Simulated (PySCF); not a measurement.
Steps of a relaxation of [Ce(CO3)]+

[Ce(CO3)]+ (singlet in the valence; each metal's 4f electrons, 1 of them, lie in its core potential, out of spins and levels). PySCF 2.14.0, RKS PBE0, Ce lcecp-1-SVP with ECP47, O def2-SVP, C def2-SVP; non-relativistic Hamiltonian with scalar-relativistic core potentials where named; density fitting; no spin-orbit coupling. Origin of the start: template. Columns: position (Å) and force (eV/Å). Energies are counted from the last step; some of the 8 steps are shown. Forces carry noise of the integration grid, about 0.01 to 0.03 eV/Å.

Run from Python with OMP_NUM_THREADS=2. Where DIIS fails, smearing, a level shift and second-order steps follow.
It took 23 s on 2 threads of Arm Neoverse V1 (shared host), from the converged density of the start.

```xyz
5
step 0  E = 2.378 eV
Ce    0.0000    0.0000   -0.8848     0.00    0.00    5.92
O     1.1000    0.0000    1.4130     0.46    0.00   -4.08
O    -1.1000    0.0000    1.4130    -0.46    0.00   -4.08
C     0.0000    0.0000    2.0930     0.00    0.00    5.52
O     0.0000    0.0000    3.3430     0.00    0.00   -3.27
```

```xyz
5
step 2  E = 0.210 eV
Ce    0.0000    0.0000   -0.5038     0.00    0.00   -2.00
O     1.0960    0.0000    1.2257     0.07    0.00    2.27
O    -1.0960    0.0000    1.2257    -0.07    0.00    2.27
C     0.0000    0.0000    2.1419     0.00    0.00   -4.61
O     0.0000    0.0000    3.2877     0.00    0.00    2.07
```

```xyz
5
step 5  E = 0.000 eV
Ce    0.0000    0.0000   -0.5301     0.00    0.00   -0.11
O     1.0983    0.0000    1.2672    -0.01    0.00    0.09
O    -1.0983    0.0000    1.2672     0.01    0.00    0.09
C     0.0000    0.0000    2.0986     0.00    0.00    0.07
O     0.0000    0.0000    3.2742     0.00    0.00   -0.15
```

Question: Where does the relaxation end?

Answer: It converges at step 7 in C2v:
```xyz
5
step 7  E = 0
Ce    0.0000    0.0000   -0.5322
O     1.0981    0.0000    1.2690
O    -1.0981    0.0000    1.2690
C     0.0000    0.0000    2.0985
O     0.0000    0.0000    3.2729
```

Question: How did the contacts change?

Answer: 
```json
{"contact": "Ce1–O2 (CO3)", "start (Å)": "2.548", "end (Å)": "2.110"}
```


An lcecp potential fixes the number of 4f electrons, so in runs with it no electron can move into or out of that shell.
